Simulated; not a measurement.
**What each rung costs, and what it gives**

Saddle point of C$_{2}$H$_{8}$AlFO, closed shell (C₂H₆AlF ([CH3][Al]([CH3])[F]) + H₂O → CH₄AlFO ([CH3][Al]([OH])[F]) + CH₄; bonds formed: C2–H5; dative contacts that become bonds: Al1–O6; bonds broken: Al1–C2, H5–O6), PBE0-D4/def2-TZVP structure:

Al1  (-0.617, -0.181, 0.093)
C2  (1.349, -0.273, 0.854)
C3  (-0.726, -0.214, -1.840)
F4  (-1.604, -1.167, 1.003)
H5  (0.421, 0.846, 1.137)
O6  (-0.581, 1.471, 0.947)
H7  (2.052, -0.048, 0.050)
H8  (1.824, 0.019, 1.797)
H9  (1.259, -1.365, 0.940)
H10  (-0.116, 0.571, -2.295)
H11  (-1.757, -0.071, -2.179)
H12  (-0.387, -1.172, -2.246)
H13  (-1.116, 1.585, 1.738)
(Å)

Barriers are electronic and count from the start structure reached by relaxing down the imaginary mode.

Computed with an electronic-structure code (basis: as named in each row); correlated methods freeze the cores. B3LYP uses VWN-RPA correlation. Extrapolation: Hartree–Fock as exp(−7.88 √X), correlation as X^−2.97.

Times are rough, for one single point on 8 threads of a shared host (Arm Neoverse V1).

The estimate by CCSD(T) at an estimated basis limit (MP2 extrapolated from triple and quadruple zeta, plus CCSD(T) − MP2 in triple zeta) is 80.9 kJ/mol.

```csv
method,basis,time (s),barrier (kJ/mol),method less estimate
HF,STO-3G,under 1,198.8,118.0
PBE-D4,STO-3G,under 1,74.2,-6.6
SPW92,def2-SVP,under 1,36.9,-44.0
B3LYP-D4,6-31G,under 1,95.7,14.8
PBE-D4,def2-SVP,under 1,55.1,-25.8
PBE0-D4,def2-SVP,under 1,70.6,-10.3
SPW92,def2-TZVPP,under 1,38.1,-42.7
PBE-D4,def2-TZVPP,1,55.2,-25.7
BLYP-D4,def2-TZVPP,1,64.9,-15.9
B3LYP-D4,def2-TZVPP,2,73.9,-6.9
BHLYP-D4,def2-TZVPP,2,89.4,8.5
PBE0-D4,def2-TZVPP,2,67.7,-13.2
CAM-B3LYP-D4,def2-TZVPP,2,76.2,-4.7
wB97M-V,def2-SVP,3,79.7,-1.2
r2SCAN-D4,def2-TZVPP,3,61.2,-19.7
r2SCAN0-D4,def2-TZVPP,3,70.9,-10.0
B2PLYP,def2-TZVPP,4,76.9,-4.0
PBE-QIDH,def2-TZVPP,4,75.8,-5.1
RPA on PBE,def2-TZVPP,4,80.5,-0.3
CCSD(T),def2-SVP,4,93.1,12.3
wB97X-V,def2-TZVPP,5,77.8,-3.1
B97M-V,def2-TZVPP,6,77.9,-3.0
wB97M-V,def2-TZVPP,6,78.0,-2.9
MP2,def2-QZVPP,43,73.7,-7.1
CCSD(T),def2-TZVPP,160,81.5,0.6
```

All methods are single points on the PBE0-D4 structures.

The T1 diagnostic stays at or below 0.012.

The step is the kind of ligand exchange by which a precursor binds to a hydroxyl group, or is hydrolysed, in atomic layer deposition of oxides.

Labels in which every atom is bracketed show which atoms are joined, not bond orders.
